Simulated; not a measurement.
K2.25+, configuration [Ne] 3s2 3p(up 2.75, down 2) (fractional occupations, a model configuration).

All-electron calculation, scalar-relativistic Kohn-Sham, SCAN, spin-polarised, spherical densities, finite nucleus; meta-GGA in the generalised Kohn-Sham scheme; Fermi nuclear charge, rms radius 3.4349 fm. Program: a radial shooting solver on a logarithmic mesh with Libxc functionals.

Energy parts (eV):
total: -16344.237
kinetic: 16444.400
electron-nucleus: -38455.412
Hartree: 6561.015
exchange-correlation: -894.239

Orbitals (lengths in bohr, moments of r in powers of bohr):
orbital,occ.,eigenvalue (eV),<1/r>
1s up,1,-3568.026,18.71
1s down,1,-3567.740,18.71
2s up,1,-387.7265,3.820
2s down,1,-387.5788,3.818
2p up,3,-312.3301,3.709
2p down,3,-312.0302,3.708
3s up,1,-62.2570,1.130
3s down,1,-60.9398,1.126
3p up,2.75,-44.1140,1.016
3p down,2,-42.8687,1.010

The highest occupied level is 3p down at -42.869 eV. The spin density at the nucleus is 0.1890 e/bohr^3 (1s -0.2311, 2s 0.1968, 3s 0.2233). Summed over all electrons, <r^2> = 14.66 bohr^2, which gives a Langevin (diamagnetic) susceptibility term of -11.6 x 10^-6 cm^3/mol. Spin moment in Bohr magnetons: 0.75.

Cost: the run behind this needed 0.17 s of wall time on one thread (processor not recorded).
